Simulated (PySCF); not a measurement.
Isomers of C2H8BF2NSi. Method: PBE0-D3(BJ)/def2-SVP geometry optimisation, gas phase in PySCF 2.14.0. Energies are electronic, without zero-point or thermal terms, for one conformer each. No frequencies were run at this level. Point groups hold within 0.08 Å.

Question: Rank from lowest to highest electronic energy at this level (kcal/mol).
A. `[F:1][B:2]([F:3])[CH2:4][CH2:5][NH:6][SiH3:7]` with F1–B2–C4–C5 -24°, B2–C4–C5–N6 174°, C4–C5–N6–Si7 84°
B. `[CH3:1][N:2]([CH3:3])[SiH2:4][B:5]([F:6])[F:7]` with C1–N2–Si4–B5 44°, N2–Si4–B5–F6 180°

Answer: A (0.0), B (14.5).

As drawn, the lower has an N–H bond, which the higher lacks.

```
          SMILES      E (Eh)  E rel (kcal/mol)  dipole (D)  point group       A, B, C (MHz)
  FB(F)CCN[SiH3]  -649.08748               0.0        1.36           C1  5560, 740.8, 684.5
CN(C)[SiH2]B(F)F  -649.06442              14.5        1.57           C1   3936, 1166, 956.3
```

Question: How do the relative energies change in single points at KT2/pcSseg-1 (no added dispersion term) on the same geometries?

Answer: 
```
          SMILES  PBE0-D3(BJ)/def2-SVP (kcal/mol)  KT2/pcSseg-1 (kcal/mol)  shift
  FB(F)CCN[SiH3]                              0.0                      0.0    0.0
CN(C)[SiH2]B(F)F                             14.5                     12.3   -2.2
```

Each column counts from its own lowest isomer. The order is unchanged; the largest shift is 2.2 kcal/mol.

Wall times with 15 atoms in the input: KT2/pcSseg-1 NMR shielding (2 runs), 40 to 45 s each; PBE0-D3(BJ)/def2-SVP geometry optimisation (2 runs), 4.5 to 4.8 min each. They ran on one thread of Arm Neoverse N1. This isn't a like-for-like benchmark. The hosts were shared, so the times are rough.
